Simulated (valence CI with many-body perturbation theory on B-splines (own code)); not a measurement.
Values are calculated unless marked as measured or tabulated.
**Hyperfine factors and g values of Pa⁷⁶⁺**

Level of theory: configuration interaction combined with many-body perturbation theory (CI+MBPT): five valence electrons over a frozen Dirac-Fock core [Ne], radial functions for each j: 9 s, 9 p, 8 d, 6 f, 3 g, 1 h, with the one-electron correlation potential Σ1, the two-electron term Σ2, the three-electron term Σ3, Breit, model QED; selected CI, second order for the rest (own B-spline code, finite nucleus).

The last digits are not significant, and no measured levels were compared; by estimate large intervals hold to a few tenths of a per cent, small ones and those within an open d or f shell to about a per cent. Among the levels kept, up to 620 cm⁻¹ of a level comes from second order outside the variational space, and about a tenth of that is noise between levels of different J, which matters for small intervals.

A/g_I is the dipole constant over the nuclear g factor μ/I (μ in nuclear magnetons, uniformly magnetised nucleus), B/Q the quadrupole constant per barn. Both hold the static response of the core; the bare values leave it out. Large factors of s and p1/2 electrons are usually good to 5 to 10 %; those of open d and f shells near neutrality can be off by tens of per cent, and small factors of p3/2, d and f electrons come from cancelling terms and can be off by a factor of two or in sign, in half-filled shells by more. B is blank for J = 1/2, where it vanishes, and for nearly pure S terms. Energies count from the lowest level.

Levels are named by their leading jj configuration (3d3/2^4 stands for four electrons in 3d with j = 3/2), which in mixed levels can hold well under half, so a name can repeat and another be missing. Letters in brackets count levels of one name in rising energy.

```
                             Level  E (eV)      g  A/g_I (MHz)  A/g_I bare  B/Q (MHz/b)  B/Q bare
        (3s^2 3p1/2^2 3p3/2) J=3/2     0.0  1.322       438000      436000       917000    907000
        (3s^2 3p1/2^2 3d3/2) J=3/2   300.4  0.773       237000      245000       164000    168000
        (3s^2 3p1/2^2 3d5/2) J=5/2   530.1  1.183        91400       96600       152000    155000
        (3s^2 3p1/2 3p3/2^2) J=3/2   962.2  1.448      -647000     -632000        37100     36600
        (3s^2 3p1/2 3p3/2^2) J=5/2   976.6  1.177      1530000     1510000        -1790     -1750
        (3s^2 3p1/2 3p3/2^2) J=1/2   997.0  0.635      5900000     5810000                       
        (3s 3p1/2^2 3p3/2^2) J=5/2  1209.2  1.437      3490000     3430000       112000    110000
        (3s 3p1/2^2 3p3/2^2) J=3/2  1241.5  1.119     -1810000    -1770000       -77100    -75800
        (3s 3p1/2^2 3p3/2^2) J=1/2  1248.9  1.872     1.41e+07    1.38e+07                       
(3s^2 3p1/2 3p3/2 3d3/2) J=5/2 [a]  1257.8  0.955      1140000     1130000       -70100    -66700
(3s^2 3p1/2 3p3/2 3d3/2) J=1/2 [a]  1263.2  0.312      2210000     2180000                       
(3s^2 3p1/2 3p3/2 3d3/2) J=3/2 [a]  1265.0  0.911      1130000     1120000      -499000   -494000
    (3s^2 3p1/2 3p3/2 3d3/2) J=7/2  1273.1  0.999      1130000     1120000      1060000   1050000
(3s^2 3p1/2 3p3/2 3d3/2) J=5/2 [b]  1314.3  1.133        -2760        5090       968000    960000
(3s^2 3p1/2 3p3/2 3d3/2) J=1/2 [b]  1331.4  1.657      4570000     4490000                       
(3s^2 3p1/2 3p3/2 3d3/2) J=3/2 [b]  1335.5  1.195      -702000     -681000        41800     39500
(3s^2 3p1/2 3p3/2 3d5/2) J=7/2 [a]  1469.5  1.295      -405000     -393000      1000000    994000
    (3s^2 3p1/2 3p3/2 3d5/2) J=9/2  1485.5  1.168       853000      845000      1060000   1050000
(3s^2 3p1/2 3p3/2 3d5/2) J=3/2 [a]  1487.5  1.309     -1030000    -1000000      -355000   -350000
(3s^2 3p1/2 3p3/2 3d5/2) J=5/2 [a]  1491.9  1.097      1150000     1130000      -660000   -651000
(3s 3p1/2^2 3p3/2 3d3/2) J=5/2 [a]  1505.1  1.231      2830000     2780000       286000    282000
(3s 3p1/2^2 3p3/2 3d3/2) J=3/2 [a]  1507.4  1.209      1110000     1100000        34800     31600
(3s 3p1/2^2 3p3/2 3d3/2) J=1/2 [a]  1511.3  2.265      8460000     8320000                       
(3s^2 3p1/2 3p3/2 3d5/2) J=5/2 [b]  1513.5  1.284      -420000     -407000       -17700    -15600
(3s^2 3p1/2 3p3/2 3d5/2) J=7/2 [b]  1517.8  1.126      1010000      995000       -68800    -65000
    (3s 3p1/2^2 3p3/2 3d3/2) J=7/2  1519.9  1.205      2630000     2590000      1050000   1040000
(3s^2 3p1/2 3p3/2 3d5/2) J=3/2 [b]  1529.4  0.930      1830000     1810000        86900     87200
    (3s^2 3p1/2 3p3/2 3d5/2) J=1/2  1533.3  1.217     -1940000    -1900000                       
(3s 3p1/2^2 3p3/2 3d3/2) J=3/2 [b]  1541.2  1.008      1660000     1640000      -447000   -442000
(3s 3p1/2^2 3p3/2 3d3/2) J=5/2 [b]  1549.4  0.828      -255000     -240000       399000    398000
(3s 3p1/2^2 3p3/2 3d3/2) J=1/2 [b]  1559.3  0.542      3040000     2990000                       
        (3s^2 3p1/2 3d3/2^2) J=5/2  1583.1  0.832       365000      369000       305000    304000
        (3s^2 3p1/2 3d3/2^2) J=1/2  1637.1  0.630      5800000     5710000                       
        (3s^2 3p1/2 3d3/2^2) J=3/2  1643.4  0.801      -895000     -868000       -75600    -74300
    (3s 3p1/2^2 3p3/2 3d5/2) J=9/2  1715.6  1.323      2040000     2010000      1050000   1050000
(3s 3p1/2^2 3p3/2 3d5/2) J=5/2 [a]  1738.9  1.352      3100000     3050000      -504000   -498000
(3s 3p1/2^2 3p3/2 3d5/2) J=7/2 [a]  1747.6  1.263      1330000     1310000       450000    449000
(3s 3p1/2^2 3p3/2 3d5/2) J=3/2 [a]  1753.0  1.109     -1940000    -1890000      -508000   -503000
(3s 3p1/2^2 3p3/2 3d5/2) J=7/2 [b]  1766.8  1.168      -342000     -327000       452000    451000
    (3s 3p1/2^2 3p3/2 3d5/2) J=1/2  1782.4  0.745     -5500000    -5390000
```

Problem. Take the isotope of mass number 231, with I = 3/2, μ = 1.99 μN and Q = -1.72 b. What is the hyperfine structure of (3s^2 3p1/2^2 3d5/2) J=5/2?

Solution. From the table A = 121000 MHz, B = -261000 MHz. Shifts from the centre of gravity in MHz: F = 1: -818000, F = 2: -367000, F = 3: 113000, F = 4: 388000.

Time and hardware: the calculation behind this took 2.9 min on one thread of Arm Neoverse V1. The host was shared with other jobs.
